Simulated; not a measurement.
# Cost against result

Saddle point of C2H7AlO2, closed shell (C₂H₇AlO₂ ([CH3][CH2][Al]([OH])[OH]) → AlHO₂ ([O][Al][OH]) + C₂H₆ (CC); bonds formed: C2–H5; bonds broken: Al1–C2, O4–H5), PBE0-D4/def2-TZVP structure:

Al1  (-0.337, 1.433, 0.435)
C2  (0.531, -0.181, -0.689)
C3  (-0.146, -1.485, -0.279)
O4  (-1.097, 1.982, -0.896)
H5  (-0.287, 0.766, -1.108)
O6  (0.129, 1.323, 2.044)
H7  (0.951, -0.241, -1.696)
H8  (1.417, 0.027, -0.065)
H9  (0.520, -2.344, -0.398)
H10  (-0.465, -1.472, 0.767)
H11  (-1.035, -1.663, -0.888)
H12  (-0.182, 1.856, 2.772)
(Å)

Barriers are electronic and count from the start structure reached by relaxing down the imaginary mode.

Computed with an electronic-structure code (basis: as named in each row); correlated methods freeze the cores. B3LYP uses VWN-RPA correlation. Extrapolation: Hartree–Fock as exp(−7.88 √X), correlation as X^−2.97.

Times are rough, for one single point on 8 threads of a shared host (Arm Neoverse V1).

The estimate by CCSD(T) at an estimated basis limit (MP2 extrapolated from triple and quadruple zeta, plus CCSD(T) − MP2 in triple zeta) is 68.45 kcal/mol.

| method | basis | time (s) | barrier (kcal/mol) | method less estimate |
| --- | --- | --- | --- | --- |
| HF | STO-3G | under 1 | 146.48 | 78.03 |
| PBE-D4 | STO-3G | under 1 | 85.37 | 16.92 |
| SPW92 | def2-SVP | under 1 | 55.99 | -12.45 |
| B3LYP-D4 | 6-31G | under 1 | 75.79 | 7.34 |
| PBE-D4 | def2-SVP | under 1 | 59.19 | -9.25 |
| PBE0-D4 | def2-SVP | under 1 | 66.96 | -1.49 |
| SPW92 | def2-TZVPP | under 1 | 55.89 | -12.56 |
| BLYP-D4 | def2-TZVPP | 1 | 61.44 | -7.01 |
| PBE-D4 | def2-TZVPP | 1 | 59.10 | -9.35 |
| BHLYP-D4 | def2-TZVPP | 2 | 74.61 | 6.17 |
| B3LYP-D4 | def2-TZVPP | 2 | 66.90 | -1.54 |
| PBE0-D4 | def2-TZVPP | 2 | 66.04 | -2.41 |
| CAM-B3LYP-D4 | def2-TZVPP | 2 | 69.03 | 0.58 |
| wB97M-V | def2-SVP | 2 | 69.71 | 1.26 |
| r2SCAN-D4 | def2-TZVPP | 3 | 63.02 | -5.42 |
| r2SCAN0-D4 | def2-TZVPP | 3 | 68.22 | -0.22 |
| CCSD(T) | def2-SVP | 4 | 71.36 | 2.92 |
| B2PLYP | def2-TZVPP | 4 | 66.66 | -1.78 |
| PBE-QIDH | def2-TZVPP | 4 | 68.56 | 0.12 |
| wB97X-V | def2-TZVPP | 4 | 69.23 | 0.78 |
| wB97M-V | def2-TZVPP | 5 | 68.58 | 0.14 |
| B97M-V | def2-TZVPP | 6 | 67.24 | -1.21 |
| RPA on PBE | def2-TZVPP | 6 | 67.16 | -1.29 |
| MP2 | def2-QZVPP | 27 | 65.36 | -3.09 |
| CCSD(T) | def2-TZVPP | 120 | 68.69 | 0.25 |

All methods are single points on the PBE0-D4 structures.

T1 diagnostic: at most 0.020.

Labels in which every atom is bracketed show which atoms are joined, not bond orders.
